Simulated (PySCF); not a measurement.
NMR problem set

Computed data (PySCF 2.14): PBE0/pcSseg-1 with gauge-including orbitals, structure optimised with GFN2-xTB. Single conformer, non-relativistic Hamiltonian, isolated molecule, averaged over atoms made equivalent by symmetry, fast rotation or ring inversion.

Referencing at the same level of theory: $^{1}$H (31.72 ppm), $^{13}$C (186.93 ppm) vs TMS. Splittings of carbon signals by F and P are missing where no couplings were computed. Where no couplings were computed, multiplicities follow the n + 1 count of equivalent neighbours, and m marks all less simple cases (inequivalent or close neighbours, rings, F or P nearby). Shifts are as computed. Against solution values, carbons near 30 ppm lie about +3 ppm off and those near 130 ppm about +5 ppm. Of 1309 compounds with measured shifts, 239 miss one by over three times the rms of a fit or turn the order of signals round; such compounds aren't used in these exercises. OH and NH positions are gas-phase values without hydrogen bonding to other molecules.

Question: C$_{6}$H$_{9}$FN$_{2}$Si. $^{1}$H NMR (300 MHz, computed): δ 6.76 (m, 1H), 5.49 (m, 1H), 4.83 (m, 1H), 4.27 (m, 1H), 3.94 (m, 1H), 3.13 (m, 1H), 1.89 (m, 1H), 1.76 (m, 1H), 0.29 (br s, 1H). $^{13}$C{$^{1}$H} NMR (computed): δ 160.5 (CH), 123.5 (C), 113.8 (C), 42.4 (CH2), 35.9 (CH2), 25.6 (CH). What is it?

Answer: SMILES N#C[C@@H]1CCN[SiH2]/C1=C/F. The formula gives 4 degrees of unsaturation (1 ring in the answer). 6 carbon signals for 6 carbons: no two carbons are equivalent. Carbon types of the structure: 2 × C, 2 × CH, 2 × CH2, leaving 3 H on heteroatoms. δC 160.5: alkene CH; as expected for a trigonal carbon in a double bond. δC 123.5: nitrile carbon; C≡N carbons fall here, among the sp2 signals but without a proton. δC 113.8: fully substituted alkene carbon; the olefinic region. δH 3.94, 3.13: hydrogen on an sp3 CH2 bonded to N; its carbon carries N, which withdraws density.

This is the structure that produced the data.

Question: C$_{7}$H$_{9}$F. $^{1}$H NMR (500 MHz, computed): δ 6.58 (m, 1H), 5.67 (m, 2H), 5.52 (m, 1H), 5.44 (m, 1H), 3.39 (d, 2H), 1.10 (s, 2H). $^{13}$C{$^{1}$H} NMR (computed): δ 144.3, 130.5, 123.1, 115.9, 78.0, 39.1, 12.1. Identify the compound.

Answer: SMILES C=CCC1=C(CF)C1. Rings plus π bonds: 3 (1 ring in the answer). 7 carbon signals for 7 carbons: no two carbons are equivalent. Carbon types of the structure: 2 × C, 1 × CH, 4 × CH2, which accounts for all hydrogens. δC 144.3: alkene CH; as expected for a trigonal carbon in a double bond. δC 130.5, 115.9: fully substituted alkene carbon; the olefinic region. δC 123.1: terminal =CH2 carbon; the olefinic region. δC 78.0: allylic sp3 CH2 bonded to F; deshielded by the electronegative neighbour.

The shifts were computed for this structure.

Time and hardware: of two timed runs behind this (PBE0/pcSseg-1 NMR shielding; inputs of 17 to 19 atoms), the shorter took 58 s of wall time and the longer 86 s, on one thread of Arm Neoverse N1. The hosts were shared with other jobs, which can slow a run.
